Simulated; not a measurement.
Zn(Et)2 (C4H10Zn), SMILES [CH2](C)[Zn][CH2]C.

The structure is a stationary point at PBE-D3(BJ)/def2-SVP. The isomer is the one that the SMILES or the coordinates give; other isomers of the formula were not compared. The values are those of a single conformer.

Two levels are set side by side: PBE/def2-SVPD and ωB97X-V/def2-SVPD. Energy differences of separate SCF runs at the same geometry; the states with an electron removed or added have multiplicity 2 and 2. Differences are taken from unrounded values.

```json
[
 {"quantity": "vertical ionisation energy (eV)", "ωB97X-V": "8.66"},
 {"quantity": "vertical singlet–triplet gap (eV)", "ωB97X-V": "5.41"}
]
```

What does PBE give, and how far is it from ωB97X-V? (Estimate from the structure and the level; the computed values follow.)


```json
[
 {"quantity": "vertical ionisation energy (eV)", "PBE": "8.17", "PBE minus ωB97X-V": "-0.49"},
 {"quantity": "vertical singlet–triplet gap (eV)", "PBE": "4.58", "PBE minus ωB97X-V": "-0.83"}
]
```
